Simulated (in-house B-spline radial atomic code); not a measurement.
**Mt76+: [Ar] 3d10 4s2 (4p1/2)2 (4p3/2)1**

Level of theory: Dirac-Hartree-Fock, average of the jj configuration, Fermi nucleus of rms radius 6.01962 fm; calculated with a radial B-spline atomic code at the basis-set limit.

Effective charges: Z_r = [3n² - l(l+1)]/(2<r>) from the radius, Z_e = n√(-2ε) from the energy, and Slater's rules. Values are occupation-weighted means over j. An effective charge above Z reflects the relativistic contraction of the inner shells.

| shell | electrons | ε (eV) | <r> (bohr) | Z_r | Z_e | Slater |
| --- | --- | --- | --- | --- | --- | --- |
| 1s | 2 | -184180 | 0.01034 | 145.05 | 116.35 | 108.70 |
| 2s | 2 | -41376 | 0.04237 | 141.62 | 110.29 | 104.85 |
| 2p | 6 | -34122 | 0.04169 | 119.94 | 100.16 | 104.85 |
| 3s | 2 | -14737 | 0.1103 | 122.39 | 98.73 | 97.75 |
| 3p | 6 | -12704 | 0.1164 | 107.43 | 91.67 | 97.75 |
| 3d | 10 | -10984 | 0.1088 | 96.50 | 85.24 | 87.85 |
| 4s | 2 | -7163 | 0.2208 | 108.71 | 91.78 | 82.30 |
| 4p | 3 | -6680.6 | 0.225 | 102.21 | 88.64 | 82.30 |

The least bound orbital is 4p3/2 at -6135 eV, and it is also the most diffuse (<r> = 0.245 bohr).

For the 1s electron the small component carries 19.2 % of the norm, the zero-frequency Breit interaction raises the level by 944 eV, self-energy by 733.9 eV, and vacuum polarisation lowers it by 244 eV.

Time and hardware: the calculation behind this took 0.48 s of wall time on one thread (processor not recorded).
